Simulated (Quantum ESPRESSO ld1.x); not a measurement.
Pa3+, 88 electrons, occupied as [Rn] 5f2. Calculated with ld1.x of Quantum ESPRESSO 7.5: scalar-relativistic Kohn-Sham, LDA (Slater exchange, Perdew-Zunger correlation), spin-polarised, spherical densities, point nucleus; open shells are filled with parallel spins first.

X-ray form factor f0, the Fourier transform of the density (f0(0) = 88):

sin(theta)/lambda (1/angstrom),f0 (electrons)
0.05,87.056
0.1,84.431
0.15,80.649
0.2,76.324
0.25,71.956
0.3,67.843
0.4,60.711
0.5,54.792
0.6,49.681
0.8,41.277
1,34.872
1.25,28.705
1.5,23.828
2,17.324

The calculation behind this took 1.3 s (wall time) on one thread (processor not recorded).
